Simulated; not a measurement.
Input:

Input:
```yaml
crystal:
  periodic: [false, false, false]
  atoms:
    - {symbol: Te, position_ang: [-0.00086602, 0.04357642, -0.00046690]}
    - {symbol: H, position_ang: [-1.16344719, -1.15662377, 0.00586249]}
    - {symbol: H, position_ang: [1.20848046, -1.10935031, 0.01841644]}
basis:
  gaussian:
    orbitals: def2-TZVPD
hamiltonian:
  xc: {name: B2GP-PLYP}
total_charge: 1
magnetization: {spin_polarized: true, initial_magnetization: 1}
correlation: {electrons: outside_noble_gas}
```

Problem. Predict the final energy.

Solution. -268.52264 Eh (B2GP-PLYP/def2-TZVPD). The basis has 77 functions.
